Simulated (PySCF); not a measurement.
Input for PySCF:
```python
from pyscf import gto, scf, dft

mol = gto.Mole()
mol.atom = '''
    C    -0.000000   -0.000000   -0.611542
    N     0.000000    0.000000    0.524179
'''
mol.basis = '6-31g*'
mol.charge = 0
mol.spin = 1
mol.verbose = 4
mol.symmetry = True
mol.build()

mf = dft.UKS(mol)
mf.xc = 'blyp'
mf.kernel()
mf.analyze()
```

Question: Predict the dipole moment from PySCF with BLYP/6-31G*.

Answer: 1.04 D

Question: Predict the nuclear repulsion energy at this geometry.

Answer: 19.5695 Eh

Question: What number of basis functions does BLYP/6-31G* give?

Answer: 28

The dipole moment belongs to the state on which the SCF converged, which isn't shown to be the lowest. The nuclear repulsion depends only on the geometry, and the number of basis functions only on the atoms, the basis set and the kind of d functions (spherical here, PySCF's default, not Cartesian).
